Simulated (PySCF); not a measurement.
**Ionisation energy of Cm⁷⁵⁺ by level of theory**

Cm⁷⁵⁺ [Ar] 3d3 (4F) → Cm⁷⁶⁺ [Ar] 3d2 (3F), as a difference of total energies. All numbers are calculated (PySCF 2.14, no relativity, point nucleus, in an uncontracted even-tempered set (16 s from 25 bohr⁻², ratio 2.5; 10 p from 33 bohr⁻², ratio 2.5; 7 d from 33 bohr⁻², ratio 2.5; 4 f from 120 bohr⁻², ratio 2.7; 3 g from 180 bohr⁻², ratio 2.7)). Correlated levels: outer shells: [Ne] frozen; virtual orbitals above 40 to 60 times the deepest correlated orbital energy dropped. The calculations carry no spin-orbit coupling.

```csv
method,ionisation energy (eV)
UHF,9592.8
LDA,9589.9
PBE,9590.5
PBE0,9591.5
r2SCAN,9593.8
TPSSh,9588.6
PW91,9591.4
MP2 (outer shells),9591.6
SCS-MP2 (outer shells),9591.2
```

Spin-orbit coupling is strong in these open shells (close to jj coupling). The scalar numbers leave it out and a first-order estimate fails, so it can dominate the gap to the real levels.

All relativistic terms are absent from these numbers, so their closeness to the reference says little about the methods.

For comparison: 9820 ± 100 eV (theoretical estimate listed by NIST; NIST Atomic Spectra Database, ionization energies).
